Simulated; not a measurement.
Program: an electronic-structure code. Geometries: PBE0-D4/def2-TZVP. ΔE: electronic, gas phase. CCSD(T)/CBS adds triple-zeta CCSD(T) − MP2 to the extrapolated MP2 energy (def2 sets, frozen cores). This one scheme is used for every species. Functionals use def2-TZVPP. B3LYP here is the variant with VWN-RPA as its local correlation; programs differ in this. Each species was taken in one conformer, which may not be the lowest.

`O[Si](O)(O)O` + `C=COCCCC` → `C=CO[Si](O)(O)O` + `CCCCO`  (formal exchange of groups at the Si–O bond)

| level | ΔE (kJ/mol) | difference from CCSD(T)/CBS |
| --- | --- | --- |
| PBE-D4 | 29.5 | 0.0 |
| r2SCAN-D4 | 31.0 | 1.5 |
| PBE0-D4 | 28.6 | -0.9 |
| B3LYP-D4 | 26.3 | -3.2 |
| ωB97X-V | 28.5 | -1.0 |
| ωB97M-V | 29.1 | -0.4 |
| B2PLYP | 29.4 | -0.1 |
| PBE | 29.3 | -0.2 |
| r2SCAN | 30.7 | 1.2 |
| PBE0 | 28.5 | -1.0 |
| B3LYP | 26.4 | -3.1 |
| HF/def2-TZVPP | 21.3 | -8.2 |
| MP2/def2-TZVPP | 34.2 | 4.7 |
| SCS-MP2/def2-TZVPP | 30.6 | 1.1 |
| CCSD/def2-TZVPP | 28.4 | -1.1 |
| CCSD(T)/def2-TZVPP | 30.1 | 0.6 |
| HF/def2-QZVPP | 20.7 | -8.8 |
| MP2/def2-QZVPP | 33.7 | 4.2 |
| SCS-MP2/def2-QZVPP | 30.0 | 0.5 |
| HF/CBS(def2) | 20.6 | -8.9 |
| MP2/CBS(def2) | 33.6 | 4.1 |
| CCSD/CBS(def2) | 27.8 | -1.7 |
| CCSD(T)/CBS | 29.5 | 0 |

Largest T1 diagnostic among the species: 0.012.

In def2-TZVPP, CCSD(T) changes the Hartree–Fock value by +8.8 kJ/mol (the triples alone add +1.7 kJ/mol) and MP2 changes it by +13.0 kJ/mol.

CCSD(T)/CBS has its own doubt, a few kJ/mol and more with outer-core shells, so smaller differences from it don't rank the levels.

Wall-clock times of runs on species here (9 to 19 atoms): PBE-D4/def2-TZVPP single point (4 runs), 2.9 to 11 s each on 2 to 4 threads, plus one NVIDIA H100 GPU for 2 of the runs; PBE0-D4/def2-TZVP vibrational analysis (2 runs), 3.7 to 4.1 min each on 2 to 4 threads. They ran on AMD EPYC 7R13 or Arm Neoverse V1 (where recorded). Some hosts and some GPUs were shared, so the times are rough. The program was a development build.
